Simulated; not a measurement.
**Abstraction of Cl: CH2ClF + GeH(GeH3)Cl → CH2F + GeH(GeH3)Cl2**

Gas-phase species: CH2ClF (chlorofluoromethane) `FCCl`, singlet; GeH(GeH3)Cl, doublet; CH2F `[CH2]F`, doublet; GeH(GeH3)Cl2, singlet. A radical takes Cl: the energy is the difference in strength between the C–Cl bond broken and the Ge–Cl bond made.

Shapes, held fixed at every level: PBE0-D4/def2-TZVP. Programs: an electronic-structure code. The zero-point and thermal change to 298 K, harmonic and unscaled (PBE0-D4/def2-TZVP), is -7.1 kJ/mol.

Question: Estimate ΔH(298 K) of this reaction.

Answer: The highest level, CCSD(T)/def2-TZVPP, gives ΔH(298 K) = -48.3 kJ/mol; the levels span -56.1 to -31.3. The column of differences is taken from that level and isn't an error. No measured value is set beside it here. Open shells run unrestricted. Relativity is left out for Ge. Outer-core shells of Ge are correlated, in sets that cover them unevenly. Core time is wall time times threads, on shared x86 and Arm servers, and rough.

```tsv
level	kind	ΔH(298 K) (kJ/mol)	less CCSD(T)/def2-TZVPP	core time (sum over the molecules)
PBE-D4/def2-TZVPP	GGA	-31.3	+17.0	28 s
BHLYP-D4/def2-TZVPP	global hybrid	-56.1	-7.8	46 s
PBE0-D4/def2-TZVPP	global hybrid	-41.5	+6.8	43 s
wB97M-V/def2-TZVPP	range-separated hybrid	-39.2	+9.1	2.3 min
wB97X-V/def2-TZVPP	range-separated hybrid	-46.9	+1.4	99 s
CCSD/def2-TZVPP	coupled cluster or CI	-51.1	-2.8	–
CCSD(T)/def2-TZVPP	coupled cluster or CI	-48.3	0.0	–
```

Timing: 28 timed runs behind this (inputs of 4 to 8 atoms) needed 0.6 s to 5.5 min of wall time each (median 3.1 s), on 2 to 4 threads of various Arm Neoverse and Intel Xeon processors (where recorded). Among them: PBE-D4/def2-TZVPP single point (4 runs), 0.7 to 3.3 s each; PBE0-D4/def2-TZVP vibrational analysis (4 runs), 8 s to 1.9 min each. This isn't a like-for-like benchmark. Some hosts were shared, and the program was a development build.
